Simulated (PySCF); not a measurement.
# A survey of 33S NMR shifts

Non-relativistic, no solvent model, one conformer, equivalent nuclei averaged. Geometry: GFN2-xTB; GIAO PBE0/pcSseg-1 shieldings; PySCF 2.14.

Shieldings were converted by a linear fit to measured shifts: 33S (scatter 33.3 ppm rms vs sulfate, solution or neat liquid). A few per cent of atoms miss by over 2 rms, more outside the fitted compound classes.

Question: Give the 33S shifts of `COC[SiH]1SCCS1`, `CO[Si@H](S)CC(C)=S`.

Answer: 
```json
{"compound": "COC[SiH]1SCCS1", "environment": "sulfur bonded to C, Si, in a 5-membered ring (×2)", "δ (ppm)": "-425"}
{"compound": "[CH3:1][O:2][Si@H:3]([SH:4])[CH2:5][C:6]([CH3:7])=[S:8]", "environment": "S8: thione sulfur", "δ (ppm)": "526"}
{"compound": "[CH3:1][O:2][Si@H:3]([SH:4])[CH2:5][C:6]([CH3:7])=[S:8]", "environment": "S4: sulfur bonded to Si, H", "δ (ppm)": "-546"}
```

Question: Order these by 33S shift, lowest first.
A. CCc1ccnnc1SC
B. C=CCn1cc(SC)cn1
C. COC[SiH]1SCCS1
D. NCc1cnsc1

Answer: C (-425 ppm, sulfur bonded to C, Si, in a 5-membered ring), B (-354 ppm, sulfide sulfur), A (-299 ppm, sulfide sulfur), D (45 ppm, aromatic ring sulfur).

Cost: 6 timed runs behind this (PBE0/pcSseg-1 NMR shielding; inputs of 13 to 20 atoms) needed 15 to 66 s of wall time each (median 50 s), on one thread of various Arm Neoverse and Intel Xeon processors (where recorded). Some hosts were shared, so the times are rough.
